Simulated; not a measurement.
Mulliken charges of C2H3FOTe (`FC1([TeH])CO1`) from r2SCAN/def2-TZVPP (PBE0-D4/def2-TZVP geometry).

```tsv
atom	x (Å)	y (Å)	z (Å)	charge (e)
F1	-1.550	0.258	0.633	-0.187
C2	-0.281	0.100	0.191	0.247
Te3	1.174	0.594	1.677	0.065
C4	-0.040	-0.903	-0.836	0.016
O5	-0.092	0.509	-1.104	-0.285
H6	0.835	2.209	1.533	-0.006
H7	0.939	-1.361	-0.944	0.072
H8	-0.893	-1.463	-1.206	0.078
```

Q: By hand: the dipole of these point charges (1 e Å = 4.8032 D).

A: Σ q r = (0.315, -0.370, 0.168) e Å, of length 0.514 e Å = 2.47 D.

Q: How does the dipole of the full density compare? (Best estimate.)

A: The calculation gave: (0.190, -0.300, -0.006) e Å, 1.71 D; the point charges give 1.44 times that, at 22° from its direction.

Point charges leave out the atoms' own dipoles, such as those of lone pairs, and Mulliken's split depends on the basis, so the two needn't agree.

Wall-clock times of runs on this molecule (8 atoms): PBE0-D4/def2-TZVPP single point, 2.6 s; PBE0-D4/def2-TZVP vibrational analysis, 2 min. They ran on 4 threads of Arm Neoverse V1. The hosts were shared, so the times are rough. The program was a development build.
